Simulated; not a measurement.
The numbers below are computed, except where a source is named.
Mg4+, configuration [He] 2s2 2p4. Level of theory: Dirac Kohn-Sham, LDA (Slater exchange, Perdew-Wang correlation), spin-unpolarised, spherical densities, finite nucleus; open shells fill j = l - 1/2 first; Fermi nuclear charge, rms radius 3.057 fm (a radial shooting solver on a logarithmic mesh with Libxc functionals).

Unscreened Slater integrals over Kohn-Sham orbitals (cm^-1). Large and small components are both included.

F0(2p3/2,2p3/2): 331730
F2(2p3/2,2p3/2): 153590
F0(2p3/2,2p1/2): 332180
G2(2p3/2,2p1/2): 153630
F0(2p3/2,2s1/2): 315810
G1(2p3/2,2s1/2): 188290
F0(2p3/2,1s1/2): 464150
G1(2p3/2,1s1/2): 64456
F0(2p1/2,2p1/2): 332650
F0(2p1/2,2s1/2): 316190
G1(2p1/2,2s1/2): 188270
F0(2p1/2,1s1/2): 465630
G1(2p1/2,1s1/2): 64776
F0(2s1/2,2s1/2): 305330
F0(2s1/2,1s1/2): 431020
G0(2s1/2,1s1/2): 35657
F0(1s1/2,1s1/2): 1577700

Cost: the calculation behind this took 0.05 s of wall time on one thread (processor not recorded).
